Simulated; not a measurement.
Isolated molecules relaxed with PBE0-D4/def2-TZVP; ΔE leaves out vibrations. CCSD(T)/CBS is the MP2 limit (def2-TZVPP, def2-QZVPP) plus CCSD(T) − MP2 in def2-TZVPP, frozen cores. This one scheme is used for every species. DFT in def2-TZVPP. For Se outer-core shells are correlated without core-valence functions, which leaves a few kJ/mol of doubt a bond. Scalar relativity is left out up to krypton. One conformer a species, not always the lowest.

Consider the ligand exchange at the Si–C bond: `FC[SiH2][SeH]` + `P[SeH]` → `P[Se][SiH2][SeH]` + fluoromethane.

Task: Is it downhill or uphill in electronic energy at CCSD(T)/CBS, and by how much? (An estimate is asked.)

Result: Computed: Downhill: ΔE = -91.1 kJ/mol.

Task: What do these levels give: PBE-D4, B97M-V, r2SCAN0-D4, ωB97X-V, ωB97M-V, PBE, revPBE, r2SCAN, r2SCAN0, BHLYP, CCSD(T)/def2-TZVPP, CCSD/CBS(def2)? (Estimate.)

Result: Computed: PBE-D4 -87.0, B97M-V -83.5, r2SCAN0-D4 -89.8, ωB97X-V -82.5, ωB97M-V -82.9, PBE -82.4, revPBE -82.2, r2SCAN -85.6, r2SCAN0 -88.4, BHLYP -81.9, CCSD(T)/def2-TZVPP -86.7, CCSD/CBS(def2) -89.1 kJ/mol.

Largest T1 diagnostic among the species: 0.010.

The D4 term adds −7.7 kJ/mol with B3LYP and −4.2 kJ/mol with PBE0; it sums over pairs of atoms, weighted by their polarisabilities, and B3LYP, whose exchange is more repulsive, gets the larger term. Leaving LDA and LC-ωPBE aside and taking each functional with its dispersion term where it has one, the values, not all of them listed here, spread over 11.9 kJ/mol, from PBE-QIDH to CAM-B3LYP-D4. At CCSD(T), def2-SVP lies +9.3 kJ/mol from the extrapolated value and def2-TZVPP +4.4 kJ/mol.

B3LYP here is the variant with VWN-RPA as its local correlation; programs differ in this.

Wall times of runs on species here (5 to 9 atoms): PBE-D4/def2-TZVPP single point (4 runs), 0.7 to 16 s each; CAM-B3LYP-D4/def2-TZVPP single point (4 runs), 0.65 to 17 s each; r2SCAN0-D4/def2-TZVPP single point (4 runs), 1.2 to 19 s each; B97M-V/def2-TZVPP single point (4 runs), 2.6 to 33 s each; MP2/def2-QZVPP single point (3 runs), 8.5 to 74 s each; PBE0-D4/def2-TZVP vibrational analysis (4 runs), 7.5 s to 7.7 min each. They ran on 2 to 4 threads of Arm Neoverse V1 or Intel Xeon Platinum 8259CL (where recorded). Some hosts were shared, and the program was a development build.
